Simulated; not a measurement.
Family: Si29H36, surface. All species are isolated molecules in the gas phase. Each species was relaxed from one start; no search for lower structures was made at this level. All members: neutral, multiplicity 1. Level: CAM-B3LYP-D3(BJ)/def2-SVP // PBE-D3(BJ)/def2-SVP, beside PBE-D3(BJ)/def2-SVP at the same geometries.

```json
[
 {"species": "Si29H34S (one Si=S double bond)", "HOMO–LUMO gap, PBE (eV)": "1.92", "HOMO–LUMO gap, CAM-B3LYP-D3(BJ) (eV)": "5.70"},
 {"species": "Si29H34O (one Si=O double bond)", "HOMO–LUMO gap, PBE (eV)": "2.50", "HOMO–LUMO gap, CAM-B3LYP-D3(BJ) (eV)": "6.52"},
 {"species": "Si29H35-NH2", "HOMO–LUMO gap, PBE (eV)": "3.27", "HOMO–LUMO gap, CAM-B3LYP-D3(BJ) (eV)": "7.27"},
 {"species": "Si29H35-OH", "HOMO–LUMO gap, PBE (eV)": "3.55", "HOMO–LUMO gap, CAM-B3LYP-D3(BJ) (eV)": "withheld"},
 {"species": "Si29H35-Cl", "HOMO–LUMO gap, PBE (eV)": "3.66", "HOMO–LUMO gap, CAM-B3LYP-D3(BJ) (eV)": "7.48"},
 {"species": "Si29H35-vinyl", "HOMO–LUMO gap, PBE (eV)": "3.70", "HOMO–LUMO gap, CAM-B3LYP-D3(BJ) (eV)": "7.48"},
 {"species": "Si29H35-CH3", "HOMO–LUMO gap, PBE (eV)": "3.76", "HOMO–LUMO gap, CAM-B3LYP-D3(BJ) (eV)": "7.54"},
 {"species": "Si29H36 nanodot", "HOMO–LUMO gap, PBE (eV)": "3.78", "HOMO–LUMO gap, CAM-B3LYP-D3(BJ) (eV)": "7.57"}
]
```

**Question.** Fit y = a + b·x, y being the HOMO–LUMO gap at the first level, to the 7 complete rows by least squares, with x = the PBE value in eV. Give a, b and the rms residual, and predict the withheld value.

**Answer.** Means of the 7 rows: x̄ = 3.2271, ȳ = 7.08 eV. Σ(x − x̄)² = 3.2397 and Σ(x − x̄)(y − ȳ) = 3.0975, so b = 0.956 and a = ȳ − b·x̄ = 3.995 eV. The rms residual is 0.096 eV. At x = 3.55 the line gives 7.39 eV. The run for Si29H35-OH gave 7.40 eV, so the line is off by 0.01 eV, within twice the rms residual.

Codes: unnamed code.
